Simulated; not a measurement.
All-electron atom: Ga IV in [Ar] 3d10.

Method: Dirac Kohn-Sham, OLYP, spin-unpolarised, spherical densities, finite nucleus; Fermi nuclear charge, rms radius 3.9973 fm; computed with a radial shooting solver on a logarithmic mesh with Libxc functionals.

Energy parts (eV):
total: -52864.728
kinetic: 53915.721
electron-nucleus: -126621.918
Hartree: 21902.656
exchange-correlation: -2061.187

Orbitals (lengths in bohr, moments of r in powers of bohr; <r^-3> diverges for s and p1/2; r(max) is where P^2 peaks):
orbital  occ.  eigenvalue (eV)     <r^2>   r(max)   <1/r>  <r^-3>
1s1/2       2        -10259.62  0.003179  0.03179   31.30       -
2s1/2       2        -1296.503   0.05588   0.1825   6.887       -
2p1/2       2        -1151.854   0.04353   0.1445   6.845       -
2p3/2       4        -1124.194   0.04503   0.1474   6.670   860.8
3s1/2       2        -182.0986    0.4899   0.5649   2.192       -
3p1/2       2        -135.2555    0.5300   0.5617   2.062       -
3p3/2       4        -131.6318    0.5467   0.5700   2.021   113.7
3d3/2       4         -53.0003    0.7806   0.5310   1.684   12.24
3d5/2       6         -52.5250    0.7912   0.5339   1.673   11.91
4s1/2       0         -36.7303     4.546    1.753  0.6511       -
4p1/2       0         -27.9846     6.072    2.057  0.5528       -
4p3/2       0         -27.7032     6.190    2.083  0.5464   8.928

The highest occupied level is 3d5/2 at -52.525 eV. The electron density at the nucleus is 2.82e+04 e/bohr^3. For comparison, the ionisation energy in NIST's Atomic Spectra Database is 63.24 eV (measured). In exact Kohn-Sham theory the highest level is minus the ionisation energy, but local and semilocal functionals leave it too shallow, through self-interaction and a potential that decays too fast; potentials with the right tail come closer. The density falls to 0.001 e/bohr^3 at r = 2.59 bohr.

The run behind this took 0.12 s (wall time) on one thread (processor not recorded).
